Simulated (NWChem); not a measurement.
# C$_{2}$H$_{5}$N$_{3}$Si; SMILES N#C/C=N/[SiH2]N

```xyz
11

N     -0.2505     3.6076    -0.1362
C      0.0458     2.4863    -0.2134
C      0.4441     1.0942    -0.3451
N     -0.0488     0.1936     0.4013
Si     0.4022    -1.5194     0.2668
N     -0.9335    -2.5670    -0.0090
H      1.1912     0.9237    -1.1375
H      1.3495    -1.6920    -0.8720
H      1.0163    -1.8486     1.5729
H     -1.3288    -2.6506    -0.9378
H     -1.6487    -2.6781     0.7001
```
Atoms are numbered in this order, from 1.

Geometry: optimised at B3LYP/6-31G* (spherical d).

Give the principal values of the shielding tensors (ppm) of N1, C2, C3, N4, Si5 from PBE0/pcSseg-1, GIAO (NWChem), with their diamagnetic and paramagnetic parts as GIAO splits them.


```tsv
atom	σ11	σ22	σ33	isotropic	diamagnetic	paramagnetic
N1	-213.4	-192.2	247.6	-52.7	337.9	-390.5
C2	-52.4	-46.1	288.9	63.4	259.6	-196.1
C3	-79.8	60.6	119.8	33.5	254.1	-220.6
N4	-675.1	-235.6	272.7	-212.7	330.3	-542.9
Si5	340.3	385.2	402.1	375.9	880.8	-504.9
```
